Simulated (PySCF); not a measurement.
yttrium atom (Y), doublet (core potentials on Y); SVWN5/def2-SVP (PySCF).

This input is right and runs as meant.

Input for PySCF:
```python
from pyscf import gto, scf, dft

mol = gto.M(
    atom='''
Y     0.000000    0.000000    0.000000
''',
    basis='def2-svp',
    ecp={'Y': 'def2-svp'},
    charge=0,
    spin=1,
    verbose=4,
)

mf = dft.UKS(mol)
mf.xc = 'lda,vwn'
mf.kernel()
```

It converges to -38.09040 Eh.

Edit:
```diff
 ''',
-    basis='def2-svp',
-    ecp={'Y': 'def2-svp'},
+    basis='6-311g**',
     charge=0,
```

### Question
Predict the outcome of the edited job.

### Answer
6-311G** has no functions for one of the elements. The program stops before any SCF cycle: `pyscf.lib.exceptions.BasisNotFoundError: Basis set not found for Y in 6-311g**`.

Edit:
```diff
 mf.xc = 'lda,vwn'
+mf.disp = 'd3-bj'
 mf.kernel()
```

### Question
Predict the outcome of the edited job.

### Answer
The dispersion key is misspelt. The program stops before any SCF cycle: `ValueError: Unknown dispersion version d3-bj.`.

Edit:
```diff
 mf.xc = 'lda,vwn'
+mf.grids.level = 0
 mf.kernel()
```

### Question
Predict the outcome of the edited job.

### Answer
grids.level = 0 is a very coarse grid (2808 points against the default's 21880), but for this single atom it matters little. The run ends without an error and gives nearly the same energy, -9.9 µEh from the correct input's -38.09040 Eh.
